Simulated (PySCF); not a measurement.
Isomers of C3H10OSi4, mass 173.981 u with the commonest isotopes. Theory: PBE0/pcSseg-1 in PySCF (dipole) on a GFN2-xTB geometry, gas phase. One conformer each, none proved a minimum here; rigid rotors.

Question: Order these by rotational constant A, largest first.
A. `[O:1]=[CH:2][C:3]#[C:4][Si@H:5]([SiH3:6])[SiH2:7][SiH3:8]` with C4–Si5–Si7–Si8 12°
B. `[CH:1]#[C:2][Si@@:3]1([CH3:4])[SiH2:5][SiH2:6][Si@H:7]1[OH:8]` with Si6–Si7–O8–H 58°
C. `[CH:1]#[C:2][Si@@:3]1([CH3:4])[SiH2:5][SiH2:6][Si@@H:7]1[OH:8]` with Si6–Si7–O8–H -173°
D. `[CH:1]#[C:2][Si@@H:3]1[SiH2:4][SiH2:5][CH2:6][Si@H:7]1[OH:8]` with C6–Si7–O8–H -58°, C2–Si3–Si4–Si5 -108°, Si3–Si4–Si5–C6 -25°, Si4–Si5–C6–Si7 37°, Si5–C6–Si7–O8 -143°
E. `[CH2:1]=[C:2]([CH:3]=[O:4])[SiH:5]1[SiH2:6][SiH2:7][SiH2:8]1` with C1–C2–C3–O4 180°, C1–C2–Si5–Si6 -132°
F. `[CH:1]#[C:2][Si@H:3]1[SiH2:4][Si@H:5]([O:6][CH3:7])[SiH2:8]1` with Si4–Si5–O6–C7 71°

Answer: F (1991 MHz), E (1514 MHz), C (1194 MHz), B (1139 MHz), D (1074 MHz), A (815.5 MHz).

Question: Order these by out-of-plane moment Σ m c² = (Ia + Ib − Ic)/2, largest first.
A. `[CH:1]#[C:2][Si@@:3]1([CH3:4])[SiH2:5][SiH2:6][Si@H:7]1[OH:8]` with Si6–Si7–O8–H 58°
B. `[O:1]=[CH:2][C:3]#[C:4][Si@H:5]([SiH3:6])[SiH2:7][SiH3:8]` with C4–Si5–Si7–Si8 12°
C. `[CH:1]#[C:2][Si@H:3]1[SiH2:4][Si@H:5]([O:6][CH3:7])[SiH2:8]1` with Si4–Si5–O6–C7 71°
D. `[CH2:1]=[C:2]([CH:3]=[O:4])[SiH:5]1[SiH2:6][SiH2:7][SiH2:8]1` with C1–C2–C3–O4 180°, C1–C2–Si5–Si6 -132°
E. `[CH:1]#[C:2][Si@@H:3]1[SiH2:4][SiH2:5][CH2:6][Si@H:7]1[OH:8]` with C6–Si7–O8–H -58°, C2–Si3–Si4–Si5 -108°, Si3–Si4–Si5–C6 -25°, Si4–Si5–C6–Si7 37°, Si5–C6–Si7–O8 -143°
F. `[CH:1]#[C:2][Si@@:3]1([CH3:4])[SiH2:5][SiH2:6][Si@@H:7]1[OH:8]` with Si6–Si7–O8–H -173°

Answer: D (149.54 u·Å²), F (143.13 u·Å²), A (140.38 u·Å²), E (86.05 u·Å²), B (74.73 u·Å²), C (59.81 u·Å²).

Question: Order these by radius of gyration √(Σ m r²/M), largest first.
A. `[CH2:1]=[C:2]([CH:3]=[O:4])[SiH:5]1[SiH2:6][SiH2:7][SiH2:8]1` with C1–C2–C3–O4 180°, C1–C2–Si5–Si6 -132°
B. `[CH:1]#[C:2][Si@@:3]1([CH3:4])[SiH2:5][SiH2:6][Si@@H:7]1[OH:8]` with Si6–Si7–O8–H -173°
C. `[CH:1]#[C:2][Si@H:3]1[SiH2:4][Si@H:5]([O:6][CH3:7])[SiH2:8]1` with Si4–Si5–O6–C7 71°
D. `[O:1]=[CH:2][C:3]#[C:4][Si@H:5]([SiH3:6])[SiH2:7][SiH3:8]` with C4–Si5–Si7–Si8 12°

Answer: D (2.745 Å), C (2.483 Å), B (2.326 Å), A (2.174 Å).

```csv
SMILES,point group,Ia (u·Å²),Ib (u·Å²),Ic (u·Å²),κ,μa (D),μb (D),μc (D)
C=C(C=O)[SiH]1[SiH2][SiH2][SiH2]1,Cs,333.85,638.32,673.10,-0.89,3.42,0.01,0.50
C#C[Si@@]1(C)[SiH2][SiH2][Si@@H]1O,C1,423.44,661.37,798.55,-0.53,1.01,1.49,0.11
C#C[Si@@]1(C)[SiH2][SiH2][Si@H]1O,C1,443.53,629.32,792.08,-0.34,0.89,0.39,0.42
O=CC#C[Si@H]([SiH3])[SiH2][SiH3],C1,619.70,766.41,1236.65,0.23,2.52,0.12,1.60
C#C[Si@@H]1[SiH2][SiH2]C[Si@H]1O,C1,470.59,576.01,874.51,0.21,1.32,1.09,0.58
C#C[Si@H]1[SiH2][Si@H](OC)[SiH2]1,C1,253.89,878.72,1012.99,-0.90,1.19,0.64,0.49
```

Time and hardware: 6 timed runs behind this (PBE0/pcSseg-1 NMR shielding; inputs of 18 atoms) needed 43 s to 2.6 min of wall time each (median 89 s), on one thread of various Intel Xeon processors. The hosts were shared with other jobs, which can slow a run.
